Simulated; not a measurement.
Reactions of GaH₆OPSi (`OP[SiH2][GaH2]`).

Isolated molecules relaxed with PBE0-D4/def2-TZVP; ΔE leaves out vibrations. CCSD(T)/CBS adds triple-zeta CCSD(T) − MP2 to the extrapolated MP2 energy (def2 sets, frozen cores). This one scheme is used for every species. def2 core potentials past Kr. For Ga, I, Se outer-core shells are correlated without core-valence functions, which leaves a few kJ/mol of doubt a bond. Scalar relativity is left out up to krypton. One conformer a species, not always the lowest. Close contacts that the SMILES don't draw, and that count in the energies: Ga···O 2.19 Å in `OP[SiH2][GaH2]`.

(1) Order these by ΔE at CCSD(T)/CBS, lowest first. (Best estimate.)
A. `OP[SiH2][GaH2]` + `N[SiH3]` → `OPN[SiH3]` + `[SiH3][GaH2]`
B. `OP[SiH2][GaH2]` + `N[SiH]([SiH3])O[SiH3]` → `P[SiH2][GaH2]` + `N[Si](O)([SiH3])O[SiH3]`
C. `OP[SiH2][GaH2]` + H₂O → `O[SiH2]PO` + `[GaH3]`
D. `OP[SiH2][GaH2]` + `OC(F)F` → `F[CH](F)[GaH2]` + `O[SiH2]PO`
E. `OP[SiH2][GaH2]` + `[F][GaH][SeH]` → `OP[SiH2][SeH]` + `[F][GaH][GaH2]`
F. `OP[SiH2][GaH2]` + `CC[SiH2]C#N` → `N#C[SiH2][GaH2]` + `CC[SiH2]PO`
G. `OP[SiH2][GaH2]` + HI → `[GaH2][I]` + `OP[SiH3]`
H. `OP[SiH2][GaH2]` + H₂S → `[SH][GaH2]` + `OP[SiH3]`

Largest T1 diagnostic: 0.014, for `[F][GaH][GaH2]`.

## Answers

(1) B (-1.16 eV), G (-0.90 eV), H (-0.50 eV), C (-0.25 eV), D (-0.06 eV), A (+0.20 eV), F (+0.45 eV), E (+0.61 eV).

Wall times of runs on species here: PBE0-D4/def2-TZVP vibrational analysis (20 runs), 0.8 s to 2.9 min each. They ran on 2 to 4 threads of various AMD EPYC, Arm Neoverse and Intel Xeon processors (where recorded), plus one NVIDIA H100 GPU for one of the runs. Some shared hosts and GPUs; development build.
